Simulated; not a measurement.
BrH₅N₂OSi (`N[Si](N)(O)Br`). The species carries charge 0 and has multiplicity 1.

```xyz
10

N    -0.3054    0.1313   -1.5397
Si    0.1094    0.2166    0.0938
N    -0.6352   -1.0740    0.8974
O     1.7415    0.3379    0.0767
Br   -0.6090    2.0109    1.2498
H    -1.2569   -0.0348   -1.8193
H     0.2186    0.6451   -2.2279
H    -0.9077   -1.0073    1.8624
H    -0.4978   -2.0232    0.5911
H     2.1424    0.7975    0.8157
```

Task: What are the harmonic wavenumbers in cm⁻¹ at PBE0-D4/def2-TZVP (finite differences of forces, unscaled)? (Best estimate.)

Result: the program gave: 153, 179, 254, 254, 272, 288, 330, 344, 399, 436, 442, 789, 811, 844, 866, 966, 983, 1569, 1576, 3617, 3623, 3722, 3724, 3929.

Task: Is this a minimum?

Result: Yes, all 24 modes are real.

Task: Give the ideal-gas thermochemistry at 298.15 K and 1 bar (rigid rotor, harmonic oscillator; point group C1, symmetry number 1).

Result: Zero-point energy 181.7 kJ/mol; H(298) − E = 204.9 kJ/mol; entropy 362.4 J/(mol·K), of which translation 171.9, rotation 117.3, vibration 73.2; G(298) − E = 96.8 kJ/mol.

Task: And at 400, 500, 600, 800 and 1000 K?

Result: 
```json
{"T (K)": "400", "H − E (kJ/mol)": "218.4", "S (J/mol/K)": "401.2", "G − E (kJ/mol)": "57.9"}
{"T (K)": "500", "H − E (kJ/mol)": "233.1", "S (J/mol/K)": "434.0", "G − E (kJ/mol)": "16.1"}
{"T (K)": "600", "H − E (kJ/mol)": "248.8", "S (J/mol/K)": "462.6", "G − E (kJ/mol)": "-28.8"}
{"T (K)": "800", "H − E (kJ/mol)": "282.4", "S (J/mol/K)": "510.9", "G − E (kJ/mol)": "-126.3"}
{"T (K)": "1000", "H − E (kJ/mol)": "318.3", "S (J/mol/K)": "550.9", "G − E (kJ/mol)": "-232.6"}
```

Wall-clock times of runs on this molecule (10 atoms): PBE0-D4/def2-TZVP relaxation, 32 s; PBE0-D4/def2-TZVP vibrational analysis, 2.6 min. They ran on 4 threads (processor not recorded). The program was a development build.
